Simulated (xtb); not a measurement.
C2H6Cd, charge +1, doublet, at a GFN2-xTB geometry (such geometries of metal compounds can be far from the true shape) (a state made from the parent by changing its charge; the spin is typed, not shown lowest), atoms displaced at random by about 0.06 Å a coordinate; xtb with GFN2-xTB.

A correct input:

The xtb input:
```
$ xtb mol.xyz --gfn 2 --chrg 1 --uhf 1 --opt --json

# file mol.xyz
9

Cd    -0.08649734    -0.07449872     0.00424018
C      1.69995672     0.32308480    -1.44151822
H      2.36870455    -0.58373449    -1.24680291
H      2.18089429     1.33250053    -1.17813863
H      1.29078001     0.27077997    -2.34963631
C     -1.63696535    -0.25072159     1.30045772
H     -2.06847217    -1.26237104     1.13510563
H     -2.31046411     0.56449160     1.28822706
H     -1.25683527    -0.32372183     2.41666158
```

It converges to -7.39172 Eh.

Edit:
```diff
-$ xtb mol.xyz --gfn 2 --chrg 1 --uhf 1 --opt --json
+$ xtb mol.xyz --gfn 3 --chrg 1 --uhf 1 --opt --json
```

Q: What happens when this is run?

A: --gfn 3 names no method. The program accepts it and gives the same energy as the correct input, -7.39172 Eh, so here the slip does no harm.

Edit:
```diff
-$ xtb mol.xyz --gfn 2 --chrg 1 --uhf 1 --opt --json
+$ xtb mol.xyz --gfn 2 --chrg 1 --uhf 1 --opt --alpb ch2ccl2 --json
```

Q: What happens when this is run?

A: The solvent name is misspelt. The program stops before any SCF cycle: `-1- solv_model_loadInternalParam: solvent: 'ch2ccl2' is not parametrized`.

Edit:
```diff
-$ xtb mol.xyz --gfn 2 --chrg 1 --uhf 1 --opt --json
+$ xtb mol.xyz --gfn 2 --chrg 1 --uhf 1 --opt --charge=0 --json
```

Q: Predict the outcome of the edited job.

A: An option is misspelt. The program ignores the option; the run is otherwise unchanged.
